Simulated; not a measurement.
Here is a job for the program.
Input:
```yaml
crystal:
  periodic: [false, false, false]
  atoms:
    - {symbol: Te, position_ang: [-0.00000000, -0.00000000, -0.54662571]}
    - {symbol: Cl, position_ang: [0.00000000, 0.00000000, 1.67203160]}
basis:
  gaussian:
    orbitals: def2-QZVPP.json
hamiltonian:
  xc: blyp
total_charge: 1
```
The basis file holds def2-QZVPP in the JSON format of the Basis Set Exchange.

**Question.** Estimate the number of basis functions that the program with BLYP/def2-QZVPP returns for this input.

**Answer.** 152

**Question.** What total energy does BLYP/def2-QZVPP give for the closed-shell singlet, the state run here?

**Answer.** -727.8583 Eh. The triplet wasn't run. It is expected to lie lower, since TeCl⁺ has as many valence electrons as O₂.
